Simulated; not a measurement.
A structure relaxed at PBE-D4/def2-SVP, charge 0, singlet:

| atom | x (Å) | y (Å) | z (Å) |
| --- | --- | --- | --- |
| Sn1 | -0.0271 | -0.0427 | -0.0680 |
| C2 | -1.2555 | -1.0825 | -1.5038 |
| C3 | -2.1143 | -0.3873 | -2.2739 |
| H4 | -1.1874 | -2.1810 | -1.6017 |
| H5 | -2.2041 | 0.7106 | -2.1902 |
| H6 | -2.7660 | -0.8818 | -3.0182 |
| N7 | -0.1774 | 1.9388 | -0.6362 |
| C8 | 0.2045 | 2.9844 | 0.3071 |
| C9 | 1.7113 | 3.1684 | 0.5231 |
| H10 | 0.2108 | 2.1111 | -1.5723 |
| H11 | -0.2371 | 3.9526 | -0.0285 |
| H12 | -0.2738 | 2.7487 | 1.2823 |
| H13 | 2.1621 | 2.2552 | 0.9688 |
| H14 | 1.9276 | 4.0151 | 1.2085 |
| H15 | 2.2341 | 3.3707 | -0.4363 |
| N16 | 1.8774 | -0.8466 | 0.1522 |
| C17 | 2.2228 | -2.0732 | -0.5595 |
| C18 | 2.4287 | -1.9423 | -2.0742 |
| H19 | 2.5974 | -0.1258 | 0.0097 |
| H20 | 3.1477 | -2.5039 | -0.1054 |
| H21 | 1.4297 | -2.8300 | -0.3606 |
| H22 | 1.5013 | -1.5869 | -2.5730 |
| H23 | 2.7164 | -2.9108 | -2.5363 |
| H24 | 3.2328 | -1.2098 | -2.3014 |
| N25 | -0.7065 | 0.0394 | 1.8767 |
| C26 | -2.1282 | -0.0689 | 2.1813 |
| C27 | -2.7353 | -1.4717 | 2.0548 |
| H28 | -0.1363 | -0.5731 | 2.4737 |
| H29 | -2.3041 | 0.3092 | 3.2170 |
| H30 | -2.6819 | 0.6340 | 1.5193 |
| H31 | -2.6558 | -1.8456 | 1.0117 |
| H32 | -3.8089 | -1.4822 | 2.3397 |
| H33 | -2.2052 | -2.1926 | 2.7137 |

Task: Give its formula, name or SMILES.

Result: Sn(vinyl)(NHEt)3 (C₈H₂₁N₃Sn).

Task: Summarise the bond lengths by kind (pairs closer than 1.2 times the sum of covalent radii, bridged metal pairs left out).

Result: 4 × C–C 1.35 to 1.53 Å; 3 × C–N 1.46 Å; 3 × N–Sn 2.06 to 2.08 Å; 1 × C–Sn 2.16 Å; 18 × C–H 1.10 to 1.12 Å; 3 × H–N 1.03 Å.

In the def2 sets Sn takes a core potential; there is no spin–orbit coupling.

Cost: the PBE-D4/def2-SVP relaxation behind this (33 atoms in its input) needed 37 s on one NVIDIA H100 GPU, with 2 threads of AMD EPYC 7R13. Command: `dft run in.yaml --threads 2 --pin off --events-out ev --progress --plain --max-ram 32768MiB --backend cuda --devices 0, --max-vram 18GiB`. The host and GPU were shared with other jobs. The program was a development build.
